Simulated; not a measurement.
Reactions of C4H10BF, SMILES `CCB(F)CC`.

Isolated molecules relaxed with PBE0-D4/def2-TZVP; ΔE leaves out vibrations. CBS: MP2 limit from def2 TZ/QZ plus the TZ coupled-cluster correction, frozen cores. This one scheme is used for every species. DFT in def2-TZVPP. def2 core potentials past Kr. For In, Sn, W outer-core shells are correlated without core-valence functions, which leaves a few kJ/mol of doubt a bond. Each species was taken in one conformer, which may not be the lowest.

```
                                                                        reaction  r2SCAN-D4 (kcal/mol)  B2PLYP (kcal/mol)  CCSD(T)/CBS(def2) (kcal/mol)
                                         `CCB(F)CC` + ethane → `CCB(CC)CC` + H–F                  40.2               41.5                          36.8
                 `CCB(F)CC` + `[CH3][AlH][CH3]` → `CCB(C)F` + `C[CH2][AlH][CH3]`                   1.7                1.7                           1.8
                          `CCB(F)CC` + `[F][Sn][SH]` → `C[S][Sn][F]` + `CCB(C)F`                  -0.1                0.2                           0.6
                    `CCB(F)CC` + `[OH][InH][SH]` → `CCB(F)S` + `C[CH2][InH][OH]`                  12.1               11.7                          11.7
                                               `CCB(F)CC` + H₂ → `CCB(C)F` + CH₄                 -19.3              -20.4                         -18.6
                                             `CCB(F)CC` + H₂O → `CCB(O)CC` + H–F                   5.2                5.0                           3.8
`CCB(F)CC` + `[NH2][W](=[O])(=[O])[OH]` → `CCB(O)CC` + `[NH2][W](=[O])(=[O])[F]`                  -3.2               -2.7                          -2.6
                                     `CCB(F)CC` + `COCCO` → `COCCOC` + `CCB(C)F`                   9.0                8.8                          10.2
                                   `CCB(F)CC` + `CC#CCC` → `CCB(C)F` + `CC#CCCC`                  -2.9               -2.6                          -2.8
```

Largest T1 diagnostic: 0.022, for `[NH2][W](=[O])(=[O])[OH]`.

Wall-clock times of runs on species here (2 to 22 atoms): PBE0-D4/def2-TZVPP single point (22 runs), 0.05 to 6 s each on 2 to 8 threads, plus one NVIDIA H100 GPU for 3 of the runs; PBE0-D4/def2-TZVP vibrational analysis (18 runs), 0.15 s to 3.4 min each on 2 to 4 threads, plus one NVIDIA H100 GPU for 2 of the runs. They ran on various AMD EPYC, Arm Neoverse and Intel Xeon processors (where recorded). Some hosts and some GPUs were shared, and the program was a development build.
